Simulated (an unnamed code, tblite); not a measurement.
Cost and result up the ladder for Ga(OMe2)F3 (C2H6F3GaO) (13 atoms). Charge 0, multiplicity 1. Geometry: PBE-D4/def2-SVP.

```xyz
13

Ga    1.289   -1.231    0.461
O    -0.190    0.155    0.267
C    -1.446   -0.305   -0.261
C     0.209    1.482   -0.117
H    -1.589   -1.322    0.148
H    -1.416   -0.335   -1.372
H    -2.258    0.367    0.084
H     0.329    1.550   -1.220
H    -0.552    2.209    0.233
H     1.175    1.663    0.388
F     2.413   -0.242    1.405
F     1.715   -1.489   -1.237
F     0.321   -2.502    1.222
```

The unnamed code on 4 threads of Arm Neoverse V2 on a shared host; xTB runs through tblite. Times are rough, summed over both states, and most runs start from the orbitals of an earlier one. PBE0-D4/def2-TZVP serves as the yardstick here, not as an exact answer. Differences are given only for rows in sets of like size (and for xTB, whose basis is part of the method), since another set adds its own error. The other state is a doublet.

The xTB rows come from tblite. Correlated methods freeze 15 core orbitals; core or outer-core shells of Ga are correlated, in sets that lack core-valence functions. The rows differ in basis, and correlated rows in double-zeta sets carry the largest basis error. In CCSD on the charge 1 doublet the largest single amplitude is 0.17, so its Hartree–Fock determinant may place the open shell otherwise than the density functionals do.

Run but left out: PBE-D4/def2-TZVP, revPBE-D4/def2-TZVP (charge +1 doublet: an occupied level 0.05 eV above an empty one).

Correlated methods converge slowly with the basis, most of all in double-zeta sets.

Raw xTB energies of ions are shifted by several eV.

```
                          level  functions  wall time  vertical IE (eV)  difference from PBE0-D4/def2-TZVP (eV)
                       GFN2-xTB         39          –             15.82                                    3.95
                       GFN1-xTB         45          –             16.02                                    4.16
PBE0-D4/def2-TZVP (with forces)        270       46 s             11.86                                    0.00
               CCSD(T)/def2-SVP        146    4.8 min             12.17                                       –
```

Wall-clock times with 13 atoms in the input: PBE0-D4/def2-TZVP single point in the unnamed code (2 runs), 8 to 38 s each on 4 threads; CCSD(T)/def2-SVP single point in the unnamed code (2 runs), 44 s to 4 min each on 4 threads. They ran on Arm Neoverse V2. Each time covers all that its run computed. The machines were shared with other jobs. The unnamed code was a development build.
